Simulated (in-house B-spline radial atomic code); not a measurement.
Binding energies in the uranium ion U⁸⁺

NIST's tabulated ground configuration is [Xe] 4f14 5d10 6s2 6p4; each binding energy is the energy of the ion with one electron taken from that subshell, relaxed, less that of the parent. Level of theory: Dirac-Hartree-Fock, average of configuration, Fermi nucleus of rms radius 5.8571 fm; calculated with a radial B-spline atomic code at the basis-set limit. Energies include first-order Breit, QED and recoil terms.

| subshell | X-ray name | binding energy (eV) | -ε (eV) | relaxation (eV) |
| --- | --- | --- | --- | --- |
| 1s | K | 115713 | 116549.4 | 100.5 |
| 2s | L1 | 21885.9 | 22046.1 | 58.5 |
| 3s | M1 | 5679.9 | 5732.8 | 31.2 |
| 3d3/2 | M4 | 3852.4 | 3893.5 | 33.2 |
| 3d5/2 | M5 | 3676.5 | 3714.0 | 32.1 |
| 4s | N1 | 1570.5 | 1588.3 | 12.5 |
| 4d3/2 | N4 | 906.6 | 919.0 | 11.2 |
| 4d5/2 | N5 | 864 | 875.3 | 10.7 |
| 4f5/2 | N6 | 512.2 | 523.5 | 11.5 |
| 4f7/2 | N7 | 501.5 | 512.3 | 11.3 |
| 5s | O1 | 446.2 | 450.9 | 3.5 |
| 5d3/2 | O4 | 220.9 | 223.2 | 2.3 |
| 5d5/2 | O5 | 212.4 | 214.6 | 2.2 |
| 6s | P1 | 151.4 | 152.1 | 0.5 |
| 6p | - | 120 | 120.5 | 0.4 |

Relaxation = -ε minus the binding energy without Breit, QED and recoil terms.

(1) What does it cost to remove both a 3d5/2 and a 5d3/2 electron?

(2) What does it cost to remove both a 4d3/2 and a 4f7/2 electron?

(3) What does it cost to remove two 4d5/2 electrons?

## Answers

(1) 3926.2 eV, which is 28.87 eV more than the two single binding energies together.

(2) 1454.4 eV, which is 46.33 eV more than the two single binding energies together.

(3) 1772.8 eV, which is 44.75 eV more than the two single binding energies together.

Time and hardware: 37 timed runs behind this took 1.1 to 1.7 s of wall time each (median 1.1 s), on one thread (processor not recorded).
